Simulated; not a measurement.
Question: Cf5+, 93 electrons, occupied as [Rn] 5f7 (the NIST ground configuration). All-electron calculation, scalar-relativistic Kohn-Sham, r2SCAN, spin-polarised, spherical densities, finite nucleus; open shells are filled with parallel spins first (spin-orbit coupling, left out, can overturn this in heavy ions); meta-GGA in the generalised Kohn-Sham scheme; Fermi nuclear charge, rms radius 5.84 fm (estimated from 0.836 A^(1/3) + 0.57 fm). Program: a radial shooting solver on a logarithmic mesh with Libxc functionals. Some entries of the table are withheld. Estimate them.

orbital  occ.  eigenvalue (hartree)  <r> (bohr)
1s down     1             -4986.820     0.01240
1s up       1             -4986.820     0.01240
2s down     1             -959.1555     0.05198
2s up       1             -959.1554     0.05198
2p up       3             -778.4482     0.04935
2p down     3             -778.4478     0.04935
3s up       1             -249.4664      0.1342
3s down     1             -249.4105      0.1342
3p up       3             -199.8876      0.1400
3p down     3             -199.8283      0.1400
3d up       5             -160.8338      0.1279
3d down     5             -160.7885      0.1279
4s up       1             -67.98155      0.2887
4s down     1             -67.95643      0.2888
4p up       3             -51.77418      0.3135
4p down     3             -51.75895      0.3136
4d up       5             -36.82893      0.3244
4d down     5             -36.80895      0.3244
4f up       7             -21.56087      0.3156
4f down     7             -21.51545      0.3156
5s up       1             -17.46662      0.5917
5s down     1             -17.31323      0.5890
5p up       3             -12.34523      0.6675
5p down     3             -12.13451      0.6642
5d up       5              -7.25972         (1)
5d down     5              -7.01036         (2)
6s up       1                   (3)       1.249
6s down     1                   (4)       1.272
6p up       3              -3.03183       1.494
6p down     3              -2.91374       1.526
5f up       7              -2.52935       1.033
5f down     0              -2.28882       1.057

Answer: 
(1) 5d up <r> (bohr): 0.7680
(2) 5d down <r> (bohr): 0.7657
(3) 6s up eigenvalue (hartree): -4.39259
(4) 6s down eigenvalue (hartree): -4.21169

Cost: the calculation behind this took 0.39 s on one thread (processor not recorded).
